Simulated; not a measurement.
All-electron atom: the tungsten ion W36+ in [Kr] 4d2. Calculated with a radial shooting solver on a logarithmic mesh with Libxc functionals: non-relativistic Kohn-Sham, LDA (Slater exchange, Perdew-Wang correlation), spin-unpolarised, spherical densities, point nucleus; relativity is left out, which matters for an element this heavy.

Radial electron density D(r) = 4 pi r^2 rho(r):

| r (bohr) | D(r) (e/bohr) |
|---|---|
| 0.0006788 | 1.519 |
| 0.0008769 | 2.462 |
| 0.001142 | 4.013 |
| 0.001475 | 6.375 |
| 0.001905 | 9.981 |
| 0.002461 | 15.34 |
| 0.003205 | 23.31 |
| 0.00414 | 33.88 |
| 0.005348 | 47.34 |
| 0.006908 | 62.87 |
| 0.008995 | 78.78 |
| 0.01162 | 90.54 |
| 0.01501 | 95.18 |
| 0.01939 | 92.27 |
| 0.02525 | 87.34 |
| 0.03261 | 91.21 |
| 0.04212 | 108.5 |
| 0.05441 | 127.5 |
| 0.07085 | 127.0 |
| 0.09153 | 108.4 |
| 0.1182 | 102.9 |
| 0.1527 | 115.8 |
| 0.1989 | 101.9 |
| 0.2569 | 57.66 |
| 0.3318 | 37.10 |
| 0.4286 | 35.41 |
| 0.5582 | 18.24 |
| 0.721 | 3.622 |
| 0.9314 | 0.2272 |
| 1.203 | 0.003493 |

D(r) has 4 maxima, at r = 0.0153, 0.0618, 0.162, 0.380 bohr, and minima at 0.0267, 0.110, 0.348 bohr, inside which lie 1.94, 11.36, 29.65 electrons.

The run behind this needed 0.09 s of wall time on one thread (processor not recorded).
